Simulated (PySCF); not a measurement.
`CO[C@@H]1C[C@@H](C)[S@]1=O`, C₅H₁₀O₂S

Geometry:
```tsv
atom	x (Å)	y (Å)	z (Å)
C1	2.947	0.026	-0.129
O2	1.890	-0.755	0.382
C3	0.672	-0.107	0.350
C4	-0.512	-0.978	0.751
C5	-1.477	-0.509	-0.337
C6	-2.444	0.572	0.082
S7	-0.070	0.202	-1.371
O8	-0.256	1.646	-1.528
H9	2.751	0.308	-1.170
H10	3.843	-0.587	-0.074
H11	3.083	0.937	0.463
H12	0.701	0.872	0.847
H13	-0.865	-0.819	1.770
H14	-0.237	-2.026	0.634
H15	-1.981	-1.312	-0.873
H16	-3.018	0.916	-0.775
H17	-1.905	1.425	0.486
H18	-3.131	0.198	0.839
```

Computed with PySCF 2.14.0, TDDFT CAM-B3LYP/def2-SVPD circular dichroism and optical rotation, one conformer, gas phase. Geometry: GFN2-xTB.

The molecule is flexible and this is one conformer; a measurement averages over conformers.

Question: Draw the ECD and absorption spectra from the lowest 8 states, each a Gaussian of half-width 0.2 eV at 1/e height.

Answer: 
```
E (eV)  λ (nm)  Δε (L mol⁻¹ cm⁻¹)  ε (L mol⁻¹ cm⁻¹)
  4.65     267               0.00              5.38
  4.80     259              -0.03               130
  4.95     251              -0.22              1030
  5.10     243              -0.56              2620
  5.25     236              -0.17              2180
  5.40     230              +3.62               724
  5.55     224             +15.24               621
  5.70     218             +20.17               769
  5.85     212              +8.60               496
  6.00     207              +1.24               738
  6.15     202              +3.36              1350
  6.30     197             +14.15              2670
  6.45     192             +10.52              3940
  6.60     188             -26.90              4510
  6.75     184             -42.50              4520
  6.90     180             -20.81              2720
  7.05     176             -10.68              1950
```
Δε uses R in velocity form, ε uses f in length form. Only the states computed contribute, so the short-wavelength end is incomplete.

Timing: the PySCF run behind this (18 atoms in its input) took 2.1 min on one thread of Intel Xeon Platinum 8259CL, with a peak memory of 1.2 GiB. The host was shared with other jobs.
